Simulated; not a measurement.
The same group exchange along the group O, S, Se, Te.

Isolated molecules relaxed with PBE0-D4/def2-TZVP; ΔE leaves out vibrations. CCSD(T)/CBS adds triple-zeta CCSD(T) − MP2 to the extrapolated MP2 energy (def2 sets, frozen cores). This one scheme is used for every species. def2 core potentials past Kr. For Se, Te outer-core shells are correlated without core-valence functions, which leaves a few kJ/mol of doubt a bond. Scalar relativity is left out up to krypton. Each species was taken in one conformer, which may not be the lowest.

| reaction | CCSD/CBS(def2) (eV) |
| --- | --- |
| `N=C(N)O` + SiH₄ → `N=C(O)[SiH3]` + NH₃ | -0.09 |
| `N=C(N)S` + SiH₄ → `N=C([SiH3])S` + NH₃ | -0.05 |
| `N=C(N)[SeH]` + SiH₄ → `N=C([SiH3])[SeH]` + NH₃ | -0.04 |
| `N=C(N)[TeH]` + SiH₄ → `N=C([SiH3])[TeH]` + NH₃ | -0.05 |

**Question.** Give the CCSD(T)/CBS values in the same order. (An estimate is asked.)

**Answer.** The program gave: -0.12, -0.07, -0.05, -0.05 eV.

Largest T1 diagnostic: 0.014, for `N=C(O)[SiH3]`.

Wall times of runs on species here: PBE0-D4/def2-TZVP vibrational analysis (8 runs), 7.5 s to 2.5 min each. They ran on 2 to 4 threads of various AMD EPYC, Arm Neoverse and Intel Xeon processors (where recorded). Some shared hosts; development build.
